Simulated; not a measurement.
The numbers below are computed, except where a source is named.
All-electron atom: Bk LV in [Kr] 4d7.

Code: a radial shooting solver on a logarithmic mesh with Libxc functionals. Model: non-relativistic Kohn-Sham, LDA (Slater exchange, Perdew-Wang correlation), spin-unpolarised, spherical densities, point nucleus; relativity is left out, which matters for an element this heavy.

Energy parts (eV):
total: -733436.24
kinetic: 733320.10
electron-nucleus: -1607153.72
Hartree: 149803.94
exchange-correlation: -9406.57

Orbitals (lengths in bohr, moments of r in powers of bohr; <r^-3> diverges for s and p1/2):
| orbital | occ. | eigenvalue (eV) | <r^-3> | <r^2> | <r> |
|---|---|---|---|---|---|
| 1s | 2 | -114870.9 | - | 0.0003246 | 0.01559 |
| 2s | 2 | -22448.44 | - | 0.004959 | 0.06508 |
| 2p | 6 | -21851.16 | 33200 | 0.003635 | 0.05484 |
| 3s | 2 | -7742.328 | - | 0.02886 | 0.1593 |
| 3p | 6 | -7456.419 | 7827 | 0.02619 | 0.1507 |
| 3d | 10 | -6927.420 | 1427 | 0.01965 | 0.1302 |
| 4s | 2 | -3658.870 | - | 0.1093 | 0.3122 |
| 4p | 6 | -3526.048 | 2586 | 0.1067 | 0.3073 |
| 4d | 7 | -3287.436 | 456.7 | 0.09871 | 0.2940 |

The highest occupied level is 4d at -3287.4 eV. Virial ratio -V/T = 2.00016. Summed over all electrons, <r^2> = 1.994 bohr^2, which gives a Langevin (diamagnetic) susceptibility term of -1.58 x 10^-6 cm^3/mol. For comparison, the ionisation energy in NIST's Atomic Spectra Database is 3315 eV (theoretical). In exact Kohn-Sham theory the highest level is minus the ionisation energy, but local and semilocal functionals leave it too shallow, through self-interaction and a potential that decays too fast; potentials with the right tail come closer.

Beside tabulated values, note that spin-unpolarised runs miss the spin-polarisation part of the exchange energy of open shells.

Cost: the calculation behind this took 0.08 s on one thread (processor not recorded).
